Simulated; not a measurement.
The francium ion Fr75+, 12 electrons, occupied as [Ne] 3s2.

All-electron calculation, Dirac Kohn-Sham, PBE, spin-unpolarised, spherical densities, finite nucleus; Fermi nuclear charge, rms radius 5.6951 fm. Program: a radial shooting solver on a logarithmic mesh with Libxc functionals.

Energy parts (hartree):
total: -16734.3454
kinetic: 20939.8539
electron-nucleus: -38671.7928
Hartree: 1180.6847
exchange-correlation: -183.0912

Orbitals (lengths in bohr, moments of r in powers of bohr):
orbital,occ.,eigenvalue (hartree),<r^2>
1s1/2,2,-3981.720,0.0003053
2s1/2,2,-930.9436,0.004421
2p1/2,2,-909.8004,0.003066
2p3/2,4,-799.6791,0.004167
3s1/2,2,-381.5701,0.02495

The highest occupied level is 3s1/2 at -10383.1 eV. The electron density at the nucleus is 4.071e+06 e/bohr^3. The density falls to 0.001 e/bohr^3 at r = 0.44 bohr. For comparison, the ionisation energy in NIST's Atomic Spectra Database is 10420 eV (theoretical). In exact Kohn-Sham theory the highest level is minus the ionisation energy, but local and semilocal functionals leave it too shallow, through self-interaction and a potential that decays too fast; potentials with the right tail come closer.

The calculation behind this took 0.04 s of wall time on one thread (processor not recorded).
